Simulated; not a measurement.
`[SiH3]C[Se][SiH3]` + `CF` → `FC[Se][SiH3]` + `C[SiH3]`  (formal exchange of groups at the Se–C bond)

Isolated molecules relaxed with PBE0-D4/def2-TZVP; ΔE leaves out vibrations. CCSD(T)/CBS is the MP2 limit (def2-TZVPP, def2-QZVPP) plus CCSD(T) − MP2 in def2-TZVPP, frozen cores. This one scheme is used for every species. Functionals use def2-TZVPP. B3LYP here is the variant with VWN-RPA as its local correlation; programs differ in this. For Se outer-core shells are correlated without core-valence functions, which leaves a few kJ/mol of doubt a bond. Scalar relativity is left out up to krypton. One conformer a species, not always the lowest.

CCSD(T)/CBS gives -0.06 eV.

(1) Another level gave -0.14 eV. Which?
A. B3LYP-D4/def2-TZVPP
B. PBE/def2-TZVPP
C. PBE-D4/def2-TZVPP
D. MP2/def2-TZVPP

Largest T1 diagnostic among the species: 0.011.

Answers

(1) C. PBE-D4 -0.14, B3LYP-D4 -0.09, MP2/def2-TZVPP -0.04, PBE -0.19 eV.

From PBE to PBE0 (25 % exact exchange), in def2-TZVPP and without D4, ΔE moves by +0.04 eV. The D4 term adds +0.08 eV with B3LYP and +0.05 eV with PBE0; it sums over pairs of atoms, weighted by their polarisabilities, and B3LYP, whose exchange is more repulsive, gets the larger term.

CCSD(T)/CBS has its own doubt, a few kJ/mol and more with outer-core shells, so smaller differences from it don't rank the levels.

Wall-clock times of runs on species here (5 to 12 atoms): PBE-D4/def2-TZVPP single point (4 runs), 0.7 to 2.7 s each; CCSD(T)/def2-TZVPP single point (4 runs), 1.5 s to 3.4 min each. They ran on 2 to 4 threads of AMD EPYC 7B13 or Arm Neoverse V2 (where recorded). Some hosts were shared, so the times are rough. The program was a development build.
